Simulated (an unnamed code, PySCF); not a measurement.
Molecule: PbCl2, charge 0, multiplicity 3. SMILES: [Cl][Pb][Cl]. This triplet is an excited state; the ground state of PbCl2 is a closed-shell singlet.
Geometry: optimised at B3LYP-D3(BJ)/def2-TZVP (unnamed code). The structure reached is a nearly equilateral triangle, with the two Cl atoms about as close to each other as to Pb, unlike the open bent shape of the ground state. All values below are for the triplet at this structure.

Quantity: vertical ionisation energy (to the doublet state of charge +1; each state is the SCF solution reached for its spin), in eV. Correlated levels leave the core frozen; radicals and triplets are spin-unrestricted; no spin-orbit term is included. The frozen core is the preceding noble-gas configuration, with the filled d and f shells of earlier blocks. Elements after Kr use the def2 effective core potentials (scalar-relativistic). CBS(X,Y): correlation extrapolated as X^-3; Hartree-Fock from the larger set. [CCSD(T)-MP2]/basis is that difference in the basis named.

| level | program | vertical ionisation energy (eV) | minus last row |
|---|---|---|---|
| HF/def2-TZVPPD | unnamed code | 6.69 | -0.22 |
| BHLYP/def2-TZVPD | unnamed code | 7.02 | 0.11 |
| wB97X-V/def2-TZVPD | unnamed code | 7.00 | 0.09 |
| MP2/def2-TZVPPD | unnamed code | 6.83 | -0.08 |
| RI-MP2/def2-QZVPPD | unnamed code | 6.86 | -0.05 |
| SCS-MP2/def2-SVPD | unnamed code | 6.77 | -0.14 |
| RI-MP2/CBS(def2-TZVPPD,def2-QZVPPD)+[CCSD(T)-MP2]/def2-TZVPPD | unnamed code | 6.91 | 0.00 |

For comparison, minus the highest occupied orbital energy (PySCF): 6.09 eV at M06-2X/def2-TZVPD, 5.62 eV at MN15/def2-TZVPD, 4.15 eV at BP86/def2-TZVPD.
